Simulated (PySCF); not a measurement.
Cl₅Si₂, charge +1, singlet, at a GFN2-xTB geometry (a state made from the parent by changing its charge). Base run: DF-B3LYP/6-31G run with PySCF.

Here is a job for PySCF.
```python
from pyscf import gto, scf, dft

mol = gto.M(
    atom='''
Cl    1.99990131   -2.07877416    0.11644719
Si    1.31021101   -0.25064069    0.01438117
Cl    2.61806048    1.20285362   -0.05869117
Si   -1.06930606    0.20002748   -0.01221552
Cl   -1.74160821   -0.31267524    1.79522072
Cl   -1.25246850    2.15427589   -0.37567032
Cl   -1.82227739   -0.92399863   -1.47908987
''',
    basis='6-31g',
    charge=1,
    verbose=4,
)

mf = dft.RKS(mol)
mf.xc = 'b3lyp'
mf = mf.density_fit(auxbasis='def2-universal-jkfit')
mf.kernel()
```

Each row names what was changed in the base input (with any setting that the change needs).

```
change                                ΔE vs base (µEh)  grid points  electrons on the grid
------------------------------------  ----------------  -----------  ---------------------
base                                               0.0       132760              112.00000
grids.radi_method = mura_knowles                  -0.3       122656              112.00000
grids.becke_scheme = stratmann                     1.3       132760              112.00000
grids.level = 4                                    0.6       201288              112.00000
grids.atom_grid = (75, 302)                       -4.1        95984              112.00001
grids.radi_method = delley                         0.9       135904              112.00000
grids.level = 1                                  -25.8        44408              111.99997
grids.level = 2                                   -4.9        82584              112.00001
grids.level = 5                                    0.9       302344              112.00000
grids.prune = dft.gen_grid.sg1_prune             -37.7        45160              112.00011
small_rho_cutoff = 0                               0.0       132760              112.00000
```
